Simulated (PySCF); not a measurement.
From one molecule to another.

First species: C5H11P.
SMILES: `C=CPCCC`

Second species: C3F4O2.
Bonds: O1–C2 (double), C2–F3, C2–C4, C4–F5, C4–F6, C4–C7, C7–O8 (double), C7–F9.

Levels: PBE0/def2-SVPD for dipole moment, HOMO energy, LUMO energy, HOMO–LUMO gap, static isotropic polarisability and electronic spatial extent ⟨r²⟩ about the centre of nuclear charge; TDDFT PBE0/def2-SVPD for lowest singlet excitation; TDA PBE0/def2-SVPD for lowest triplet excitation (Tamm–Dancoff); GFN2-xTB for rotational constant A and rotational constant C. Geometries: GFN2-xTB. All species are isolated and taken at one optimised geometry, non-relativistic unless stated; the electronic structure was computed with PySCF and density fitting.

The conformers computed, where there is a choice (atom-mapped SMILES and torsion angles):
- `[CH2:1]=[CH:2][PH:3][CH2:4][CH2:5][CH3:6]`: C1–C2–P3–C4 -120°, C2–P3–C4–C5 169°, P3–C4–C5–C6 176°
- `[O:1]=[C:2]([F:3])[C:4]([F:5])([F:6])[C:7](=[O:8])[F:9]`: O1–C2–C4–F5 -136°, C2–C4–C7–O8 104°

Values for the first species:

| Property | Result |
| --- | --- |
| Dipole moment | 1.24 D |
| HOMO energy | -6.59 eV |
| LUMO energy | -0.15 eV |
| HOMO–LUMO gap | 6.44 eV |
| Lowest singlet excitation | 5.54 eV |
| Lowest triplet excitation (Tamm–Dancoff) | 3.98 eV |
| Static isotropic polarisability | 90.3 au |
| Electronic spatial extent ⟨r²⟩ about the centre of nuclear charge | 1156 bohr² |
| Rotational constant A | 8.136 GHz |
| Rotational constant C | 1.060 GHz |

Problem. Estimate the same properties for the second species, and the change in each.

Solution. 
```
                                                         property       first     second  second less first
                                                    dipole moment      1.24 D     0.30 D            -0.94 D
                                                      HOMO energy    -6.59 eV  -10.15 eV           -3.56 eV
                                                      LUMO energy    -0.15 eV   -2.93 eV           -2.78 eV
                                                    HOMO–LUMO gap     6.44 eV    7.22 eV           +0.78 eV
                                        lowest singlet excitation     5.54 eV    5.36 eV           -0.18 eV
                         lowest triplet excitation (Tamm–Dancoff)     3.98 eV    4.70 eV           +0.72 eV
                                  static isotropic polarisability     90.3 au    44.4 au           -45.9 au
electronic spatial extent ⟨r²⟩ about the centre of nuclear charge  1156 bohr²  948 bohr²         -208 bohr²
                                            rotational constant A   8.136 GHz  2.093 GHz         -6.043 GHz
                                            rotational constant C   1.060 GHz  1.372 GHz         +0.312 GHz
```

On the first: The vertical singlet–triplet gap S1 − T1 is 1.56 eV (TDDFT singlet less Tamm–Dancoff triplet; S1: HOMO→LUMO, weight 0.94; T1: HOMO→LUMO, weight 0.78). The dipole matches unit charges of opposite sign 0.26 Å apart (1 e·Å = 4.8032 D).

On the second: The vertical singlet–triplet gap S1 − T1 is 0.66 eV (TDDFT singlet less Tamm–Dancoff triplet; S1: HOMO→LUMO, weight 0.90; T1: HOMO→LUMO, weight 0.89). In wavenumbers S1 is 43200 cm⁻¹ (1 eV = 8065.54 cm⁻¹).

Cost: of two timed runs behind this (TDDFT PBE0/def2-SVPD; inputs of 9 to 17 atoms), the shorter took 32 s of wall time and the longer 76 s, on one thread of Arm Neoverse V1 (where recorded). Some hosts were shared with other jobs, which can slow a run.
